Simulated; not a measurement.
Species: the rutherfordium ion Rf+. Configuration: [Rn] 5f14 6d1 7s1 7p1 (not the ground configuration).

All-electron calculation, scalar-relativistic Kohn-Sham, SCAN, spin-polarised, spherical densities, finite nucleus; open shells are filled with parallel spins first (spin-orbit coupling, left out, can overturn this in heavy ions); meta-GGA in the generalised Kohn-Sham scheme; Fermi nuclear charge, rms radius 5.95 fm (estimated from 0.836 A^(1/3) + 0.57 fm). Program: a radial shooting solver on a logarithmic mesh with Libxc functionals.

Energy parts (hartree):
part                       energy
total                 -38466.1773
kinetic                48114.3162
electron-nucleus      -99981.3418
Hartree                13994.4666
exchange-correlation    -593.6184

Orbitals (lengths in bohr, moments of r in powers of bohr; r(max) is where P^2 peaks):
| orbital | occ. | eigenvalue (hartree) | <r> | r(max) |
|---|---|---|---|---|
| 1s up | 1 | -5799.500 | 0.01124 | 0.006350 |
| 1s down | 1 | -5799.499 | 0.01124 | 0.006350 |
| 2s up | 1 | -1141.513 | 0.04710 | 0.03944 |
| 2s down | 1 | -1141.513 | 0.04710 | 0.03944 |
| 2p up | 3 | -899.3375 | 0.04576 | 0.03520 |
| 2p down | 3 | -899.3365 | 0.04576 | 0.03520 |
| 3s up | 1 | -300.0783 | 0.1221 | 0.1128 |
| 3s down | 1 | -300.0780 | 0.1221 | 0.1128 |
| 3p up | 3 | -234.4592 | 0.1294 | 0.1189 |
| 3p down | 3 | -234.4589 | 0.1294 | 0.1189 |
| 3d up | 5 | -187.9968 | 0.1188 | 0.09810 |
| 3d down | 5 | -187.9961 | 0.1188 | 0.09810 |
| 4s up | 1 | -82.40304 | 0.2614 | 0.2503 |
| 4s down | 1 | -82.40208 | 0.2614 | 0.2503 |
| 4p up | 3 | -61.04551 | 0.2872 | 0.2736 |
| 4p down | 3 | -61.04468 | 0.2872 | 0.2736 |
| 4d up | 5 | -43.25264 | 0.2968 | 0.2762 |
| 4d down | 5 | -43.25148 | 0.2968 | 0.2762 |
| 4f up | 7 | -25.78148 | 0.2852 | 0.2352 |
| 4f down | 7 | -25.78025 | 0.2852 | 0.2352 |
| 5s up | 1 | -19.82690 | 0.5262 | 0.5054 |
| 5s down | 1 | -19.82672 | 0.5263 | 0.5054 |
| 5p up | 3 | -12.92394 | 0.5992 | 0.5701 |
| 5p down | 3 | -12.92497 | 0.5992 | 0.5701 |
| 5d up | 5 | -6.69230 | 0.6865 | 0.6311 |
| 5d down | 5 | -6.69248 | 0.6863 | 0.6311 |
| 5f up | 7 | -1.02711 | 0.9411 | 0.7404 |
| 5f down | 7 | -1.02080 | 0.9345 | 0.7398 |
| 6s up | 1 | -3.19789 | 1.151 | 1.051 |
| 6s down | 1 | -3.18318 | 1.147 | 1.050 |
| 6p up | 3 | -1.62532 | 1.470 | 1.287 |
| 6p down | 3 | -1.59209 | 1.450 | 1.282 |
| 6d up | 1 | -0.43500 | 2.356 | 1.829 |
| 7s up | 1 | -0.53887 | 2.942 | 2.606 |
| 7p up | 1 | -0.28004 | 4.094 | 3.665 |

The highest occupied level is 7p up at -7.620 eV. The density falls to 0.001 e/bohr^3 at r = 4.88 bohr. The spin density at the nucleus is 661.3 e/bohr^3 (1s 1.7, 2s 0.7, 3s 1.9, 4s 2.5, 5s 8.0, 6s -46.2, 7s 692.6). Spin moment in Bohr magnetons: 3. The electron density at the nucleus is 1.95e+07 e/bohr^3 (large components only).

Empty levels of this run are not shown, since the potential may be unsettled where no density lies.

Time and hardware: the run behind this needed 0.26 s (wall time) on one thread (processor not recorded).
